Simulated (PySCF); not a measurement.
Compound: CH6F2Ge2.
Bonds: C1–Ge2, Ge2–F3, Ge2–F4, Ge2–Ge5. Hydrogens: H6, H7, H8 on C1; H9, H10, H11 on Ge5.

Method used: PySCF, PBE0-D3(BJ)/def2-SVP geometry optimisation, gas phase.

(1) What internal coordinates does the optimisation give?

Results:

(1) 
```csv
bond,length (Å)
C1–Ge2,1.930
"Ge2–F3, Ge2–F4",1.743
Ge2–Ge5,2.417
"C1–H6, C1–H7, C1–H8",1.099
"Ge5–H9, Ge5–H10, Ge5–H11",1.536
```

Bonds in one row agree within 0.01 Å and their mean is given. A selection of angles:
```csv
angle,degrees
Ge2–C1–H6,110.1
H6–C1–H7,109.1
C1–Ge2–F3,107.4
C1–Ge2–Ge5,122.2
F3–Ge2–F4,103.6
F3–Ge2–Ge5,107.5
Ge2–Ge5–H9,109.1
H9–Ge5–H10,110.0
```

Ge2 (germanium bonded to C, 2 F and Ge) is distorted tetrahedral (angles from 103.6° to 122.2°). Ge5 (germanium bonded to Ge and 3 H) is tetrahedral (angles from 108.9° to 110.1°).

Point group: Cs (every atom within 0.08 Å of its image). PBE0-D3(BJ)/def2-SVP frequencies: not computed here.

The PBE0-D3(BJ)/def2-SVP geometry optimisation behind this (11 atoms in its input) took 3.5 min of wall time on one thread of Arm Neoverse V2, with a peak memory of 0.52 GiB. The host was shared, so the time is rough.
